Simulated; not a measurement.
All-electron atom: the einsteinium ion Es+ in [Rn] 5f11 6d1 (not the ground configuration). Method: scalar-relativistic Kohn-Sham, PBE, spin-unpolarised, spherical densities, finite nucleus; Fermi nuclear charge, rms radius 5.85 fm (estimated from 0.836 A^(1/3) + 0.57 fm); computed with a radial shooting solver on a logarithmic mesh with Libxc functionals.

Radial electron density D(r) = 4 pi r^2 rho(r):

| r (bohr) | D(r) (e/bohr) |
|---|---|
| 0.001118 | 37.38 |
| 0.001539 | 53.56 |
| 0.002119 | 74.22 |
| 0.002896 | 97.67 |
| 0.003988 | 121.9 |
| 0.005491 | 140.5 |
| 0.007562 | 146.8 |
| 0.01033 | 139.1 |
| 0.01423 | 128.0 |
| 0.01959 | 136.2 |
| 0.02677 | 171.0 |
| 0.03686 | 198.9 |
| 0.05076 | 178.6 |
| 0.06991 | 158.3 |
| 0.09551 | 188.3 |
| 0.1315 | 174.3 |
| 0.1811 | 124.5 |
| 0.2474 | 143.6 |
| 0.3408 | 107.1 |
| 0.4693 | 53.73 |
| 0.6462 | 48.73 |
| 0.8829 | 32.00 |
| 1.216 | 17.75 |
| 1.674 | 9.049 |
| 2.287 | 3.077 |
| 3.15 | 0.7123 |
| 4.338 | 0.1787 |
| 5.974 | 0.04318 |
| 8.161 | 0.005798 |
| 11.24 | 0.0002430 |

D(r) has 4 maxima, at r = 0.00732, 0.0381, 0.108, 0.260 bohr, and minima at 0.0153, 0.0672, 0.187 bohr, inside which lie 1.81, 10.75, 30.25 electrons.

Cost: the calculation behind this took 0.23 s (wall time) on one thread (processor not recorded).
